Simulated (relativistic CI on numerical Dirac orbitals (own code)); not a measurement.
Cubic crystal-field splitting of No3+ by operator equivalents

Problem. No3+ (5f13) sits in a cubic field with the Wybourne parameters B⁴₀ = -4320 and B⁶₀ = 1960 cm⁻¹. Find the levels of its ground J multiplet, neglecting the mixing with the other J.

Working.
1. One f hole has the ground level ²F7/2 with g_J = 8/7 and the Stevens factors β = −2/1155 and γ = 4/27027.
2. Stevens form: B₄ = β B⁴₀/8 = 0.9351 and B₆ = γ B⁶₀/16 = 0.01813 cm⁻¹, in H = B₄(O₄⁰ + 5O₄⁴) + B₆(O₆⁰ − 21O₆⁴).
3. For J = 7/2 the eigenvalues are E(Γ6) = 840B₄ − 25200B₆ = 328.6, E(Γ7) = −1080B₄ − 15120B₆ = -1284.0 and E(Γ8) = 120B₄ + 20160B₆ = 477.7 cm⁻¹.
4. Order and energies above the lowest: Γ7 0.0, Γ6 1612.6, Γ8 1761.7 cm⁻¹. A Γ7 ground doublet has the isotropic |g| = 3.429.

Check. Diagonalising spin-orbit coupling (free-ion gap 18071 cm⁻¹, from a Dirac-Coulomb-Breit calculation) and field together in all 14 states gives Γ7 0.0, Γ6 1749.3, Γ8 1897.7 cm⁻¹, with |g| = 3.507. The other multiplet starts at 18806 cm⁻¹; the differences from the hand values come from J mixing and grow with the ratio of the field to that gap.
